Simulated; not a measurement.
Program: an electronic-structure code. Geometries: PBE0-D4/def2-TZVP. ΔE: electronic, gas phase. CCSD(T)/CBS is the MP2 limit (def2-TZVPP, def2-QZVPP) plus CCSD(T) − MP2 in def2-TZVPP, frozen cores. Double bonds are as drawn, so ΔE can hold a change between cis and trans. DFT in def2-TZVPP. B3LYP here is the variant with VWN-RPA as its local correlation; programs differ in this. def2 core potentials past Kr. For Ge, I outer-core shells are correlated without core-valence functions, which leaves a few kJ/mol of doubt a bond. Scalar relativity is left out up to krypton. Each species was taken in one conformer, which may not be the lowest.

Consider the formal exchange of groups at a Ge–I bond: `[F][GeH2][I]` + `C/N=C\[SiH3]` → `[F][GeH2]/[N]=C/[SiH3]` + `CI`.

(1) Is it downhill or uphill in electronic energy at CCSD(T)/CBS, and by how much? (Estimate.)

(2) What do these levels give: PBE-D4, PBE0-D4, ωB97M-V, PBE, PBE0, B3LYP, HF/def2-TZVPP, CCSD/def2-TZVPP, HF/def2-QZVPP, MP2/def2-QZVPP, MP2/CBS(def2), CCSD/CBS(def2)? (Estimate.)

Largest T1 diagnostic among the species: 0.013.

## Answers

(1) The calculation gave: Uphill: ΔE = +48.4 kJ/mol.

(2) The program gave: PBE-D4 62.2, PBE0-D4 64.2, ωB97M-V 55.9, PBE 61.5, PBE0 63.6, B3LYP 54.3, HF/def2-TZVPP 53.8, CCSD/def2-TZVPP 48.8, HF/def2-QZVPP 54.0, MP2/def2-QZVPP 49.0, MP2/CBS(def2) 49.2, CCSD/CBS(def2) 49.3 kJ/mol.

In def2-TZVPP, CCSD(T) changes the Hartree–Fock value by −6.0 kJ/mol (the triples alone add −0.9 kJ/mol) and MP2 changes it by −5.2 kJ/mol.

Wall-clock times of runs on species here (5 to 11 atoms): PBE-D4/def2-TZVPP single point (4 runs), 0.65 to 3.6 s each on 2 to 4 threads; CCSD(T)/def2-TZVPP single point (4 runs), 5.5 s to 8.3 min each on 2 to 4 threads, plus one NVIDIA H100 GPU for one of the runs. The processor was Arm Neoverse V1 (where recorded). Some hosts and some GPUs were shared with other jobs. The program was a development build.
